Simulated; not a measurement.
Input (CCSD(T)/cc-pV(D+d)Z):
A basis named .json is the Basis Set Exchange file of that set.

Input:
```yaml
crystal:
  periodic: [false, false, false]
  atoms:
    - {symbol: C, position_ang: [-2.42956915, 0.23161949, -0.22362836]}
    - {symbol: C, position_ang: [-1.02485410, 0.41971847, 0.35357583]}
    - {symbol: C, position_ang: [-0.01323258, -0.33430258, -0.50003007]}
    - {symbol: S, position_ang: [1.66925762, -0.19644793, 0.26799349]}
    - {symbol: H, position_ang: [-2.72075701, -0.81937018, -0.22368972]}
    - {symbol: H, position_ang: [-3.15000360, 0.77896397, 0.38257465]}
    - {symbol: H, position_ang: [-2.49480775, 0.60946303, -1.24472208]}
    - {symbol: H, position_ang: [-0.77171117, 1.48264684, 0.37504922]}
    - {symbol: H, position_ang: [-0.99174765, 0.05270141, 1.38202476]}
    - {symbol: H, position_ang: [0.06069889, 0.03953640, -1.51904958]}
    - {symbol: H, position_ang: [-0.19531939, -1.40974798, -0.51169328]}
    - {symbol: H, position_ang: [1.90783705, 1.11569498, 0.04633173]}
    - {symbol: H, position_ang: [2.45362390, -0.60893391, -0.75422594]}
basis:
  gaussian:
    orbitals: cc-pV_D+d_Z.json
total_charge: 1
magnetization: {spin_polarized: false}
correlation: {method: ccsd_t, electrons: outside_noble_gas}
```

Output:

```
Functional definition: HF
integrals: 0.16 GiB planned
1009 factors; integrals over basis functions are off by at most 1.3e-3 eV
mean field: 0.38 GiB planned
mean field evaluation 1: about -14039.3501 eV, gradient 4.1e1 eV
mean field evaluation 2: about -14039.5091 eV, gradient 4.1e1 eV
mean field evaluation 4: about -14044.3227 eV, gradient 3.6e0 eV
mean field evaluation 8: about -14044.3812 eV, gradient 2.4e-1 eV
mean field evaluation 16: about -14044.1771 eV, gradient 3.5e0 eV
mean field -14044.38144049 eV, -516.1214983145 hartree, gradient 8.3e-6 eV, S^2 0.000000; 0 other end points of the search recorded, 0 dependent functions left out
8 core orbitals not correlated
reference -14044.38144049 eV, -516.1214983145 hartree; 13, 13 occupied and 89, 89 virtual orbitals, 1009 factors
second order -15.56552954 eV of doubles, -0.00000000 eV of singles
coupled cluster: 0.51 GiB planned
cycle   1  -16.79703774 eV  change    -1.2e0 eV  update   8.3e-2
cycle   2  -17.28745250 eV  change   -4.9e-1 eV  update   2.5e-2
cycle   3  -17.34241278 eV  change   -5.5e-2 eV  update   8.3e-3
cycle   4  -17.34372916 eV  change   -1.3e-3 eV  update   2.4e-3
cycle   5  -17.34387964 eV  change   -1.5e-4 eV  update   8.6e-4
cycle   6  -17.34378905 eV  change    9.1e-5 eV  update   3.0e-4
cycle   7  -17.34372021 eV  change    6.9e-5 eV  update   1.0e-4
cycle   8  -17.34371685 eV  change    3.4e-6 eV  update   3.7e-5
cycle   9  -17.34371115 eV  change    5.7e-6 eV  update   1.2e-5
perturbative correction -0.50978874 eV, -0.0187343906 hartree
Total energy: -14062.23494038 eV, -516.7776023337 hartree
```

It need not be the lowest isomer of its formula.
